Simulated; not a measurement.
The arsenic ion As+, configuration [Ar] 3d9.5 4s2 4p2 4d0.5 (fractional occupations, a model configuration). Calculated with a radial shooting solver on a logarithmic mesh with Libxc functionals: scalar-relativistic Kohn-Sham, LDA (Slater exchange, VWN5 correlation), spin-polarised, spherical densities, finite nucleus; open shells are filled with parallel spins first; Fermi nuclear charge, rms radius 4.0968 fm.

X-ray form factor f0, the Fourier transform of the density (f0(0) = 32):

sin(theta)/lambda (1/angstrom)  f0 (electrons)
0.05                                    31.363
0.1                                     29.830
0.15                                    27.950
0.2                                     26.031
0.25                                    24.212
0.3                                     22.532
0.4                                     19.527
0.5                                     16.854
0.6                                     14.479
0.8                                     10.773
1                                        8.436
1.25                                     6.826
1.5                                      5.913
2                                        4.606

Time and hardware: the calculation behind this took 0.25 s of wall time on one thread (processor not recorded).
